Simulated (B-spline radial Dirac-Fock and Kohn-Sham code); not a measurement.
Core and valence levels of Hs⁷¹⁺

System: the Hs⁷¹⁺ ion, 1s2 2s2 2p6 3s2 3p6 3d10 4s2 4p6 4d1 (predicted ground configuration); nuclear rms radius 5.9666 fm (A = 269).

Input of the calculation (task.json; shells as n, l, electrons):

```json
{"items": [{
  "Z": 108,
  "q": 71,
  "cfg": [[1, 0, 2], [2, 0, 2], [2, 1, 6], [3, 0, 2], [3, 1, 6], [3, 2, 10], [4, 0, 2], [4, 1, 6], [4, 2, 1]],
  "A": 269,
  "rrms": 5.9666,
  "do": ["binding"]
}]}
```

Command: `python xray_run.py task.json out`

These are calculated numbers from a radial finite-basis atomic code; the model is relaxed Dirac-Fock hole states (ΔSCF) with Breit and QED corrections and a finite nucleus. Electron correlation is not included. Energies are counted from the vacuum level.

All terms are in eV, carry their sign (relaxation lowers the binding energy) and add up to the binding energy; ⟨r⟩ is the mean radius of the orbital in the initial state.

```
subshell  −ε (Koopmans)  relaxation    Breit  self-energy  vacuum polarisation  binding energy  ⟨r⟩ (bohr)
      1s       179161.0      -77.38  -862.65      -684.37               223.45        177760.1       0.011
      2s        39698.8      -29.33  -120.10      -127.38                41.57         39463.5       0.043
   2p1/2        38666.4      -36.24  -197.14       -24.41                 9.02         38417.7       0.034
   2p3/2        29810.4      -26.56   -89.65       -11.71                -1.09         29681.4       0.046
      3s        13853.3       -6.95   -27.87       -30.51                10.28         13798.3       0.112
   3p1/2        13386.3       -8.26   -44.74        -6.77                 2.51         13329.0       0.104
   3p3/2        11175.4       -5.71   -19.83        -3.64                -0.35         11145.8       0.125
   3d3/2        10482.7       -7.89   -18.70         1.45                -0.40         10457.2       0.107
   3d5/2        10085.1       -6.97   -12.79         0.54                -0.36         10065.5       0.113
      4s         6596.9       -0.97    -9.51       -10.23                 3.46          6579.6       0.227
   4p1/2         6369.3       -1.17   -14.72        -2.25                 0.87               ?       0.221
   4p3/2         5612.4       -0.80    -6.47        -1.28                -0.13          5603.7       0.252
      4d         5234.6       -0.88    -4.58         0.25                -0.13          5229.3       0.246
```

Question: Which binding energy belongs in the row of 4p1/2?

Answer: 6352.0 eV, the sum of the terms in that row (to rounding).

For the deepest level, K (1s), the Breit terms make up -0.485 % of the binding energy, QED -0.259 % and orbital relaxation -0.044 %.

Spin-orbit splittings: 2p 8736.3 eV, 3p 2183.2 eV, 3d 391.7 eV, 4p 748.3 eV.

Going to the tabulated ground configuration of the next ion removes an electron from N4,5 (4d), computed at 5229.3 eV. NIST lists 5310 ± 60 eV as the ionisation energy of this species (theoretical), +80.70 eV from the computed value. Where a p, d or f shell is open in either ion the computed value averages over both j values and all terms, while the table refers to the lowest levels; that difference holds spin-orbit splitting (largest in heavy or highly charged ions), term energies where several electrons share open shells, and correlation, and it can reach 10 % or more.
